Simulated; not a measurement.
Reactions of `C[SiH2]S[SiH](Cl)Cl`.

Computed with an electronic-structure code on PBE0-D4/def2-TZVP structures; ΔE is electronic, products minus reactants. CBS: MP2 limit from def2 TZ/QZ plus the TZ coupled-cluster correction, frozen cores. This one scheme is used for every species. Double bonds are as drawn, so ΔE can hold a change between cis and trans. Functionals use def2-TZVPP. Open shells (•) are unrestricted, without spin–orbit coupling. Each species was taken in one conformer, which may not be the lowest.

| reaction | r2SCAN-D4 (kJ/mol) | ωB97M-V (kJ/mol) | ωB97X-V (kJ/mol) | HF/CBS(def2) (kJ/mol) | CCSD(T)/CBS(def2) (kJ/mol) |
| --- | --- | --- | --- | --- | --- |
| `C[SiH2]S[SiH](Cl)Cl` + `[SiH3]/C=C\[SiH2]Cl` → `C[SiH2]/C=C/[SiH3]` + `Cl[SiH2]S[SiH](Cl)Cl` | 2 | 3 | 3 | -5 | 2 |
| `C[SiH2]S[SiH](Cl)Cl` + `BN(C)[SiH3]` → `BN([SiH3])[SiH2]C` + `CS[SiH](Cl)Cl` | 1 | -1 | 0 | -13 | -2 |
| `C[SiH2]S[SiH](Cl)Cl` + PH₃ → `C[SiH2]P` + `S[SiH](Cl)Cl` | 50 | 55 | 52 | 46 | 53 |
| `C[SiH2]S[SiH](Cl)Cl` + `BO[SiH3]` → `[SiH3]O[SiH](Cl)Cl` + `BS[SiH2]C` | -13 | -8 | -10 | -28 | -12 |
| `C[SiH2]S[SiH](Cl)Cl` + `CB(C)C` → `C[SiH2]S[SiH2]Cl` + `CB(C)CCl` | 172 | 171 | 168 | 165 | 169 |
| `C[SiH2]S[SiH](Cl)Cl` + `FBF` → `C[SiH2]B(F)F` + `S[SiH](Cl)Cl` | 96 | 99 | 93 | 92 | 100 |
| `C[SiH2]S[SiH](Cl)Cl` + `C[SiH](F)N[SiH3]` → `C[SiH](F)N[SiH](Cl)Cl` + `C[SiH2]S[SiH3]` | -15 | -13 | -14 | -22 | -13 |
| `C[SiH2]S[SiH](Cl)Cl` + `C[SiH]1[CH2][AlH]1` → `C[SiH2][SiH]1[CH2][AlH]1` + `CS[SiH](Cl)Cl` | 103 | 110 | 103 | 106 | 105 |
| `C[SiH2]S[SiH](Cl)Cl` → `C[SiH2][S]`• + `Cl[SiH]Cl`• | 371 | 398 | 393 | 265 | 399 |
| `C[SiH2]S[SiH](Cl)Cl` + H₂ → `C[SiH2]S[SiH2]Cl` + HCl | 89 | 86 | 83 | 60 | 84 |

Largest T1 diagnostic: 0.013, for `BS[SiH2]C`.

Wall-clock times of runs on species here (2 to 15 atoms): PBE0-D4/def2-TZVPP single point (27 runs), 0.05 to 16 s each on 2 to 4 threads, plus one NVIDIA H100 GPU for 4 of the runs; PBE0-D4/def2-TZVP vibrational analysis (18 runs), 0.15 s to 8.4 min each on 2 to 4 threads, plus one NVIDIA H100 GPU for one of the runs. They ran on various AMD EPYC, Arm Neoverse and Intel Xeon processors (where recorded). Some hosts and some GPUs were shared, and the program was a development build.
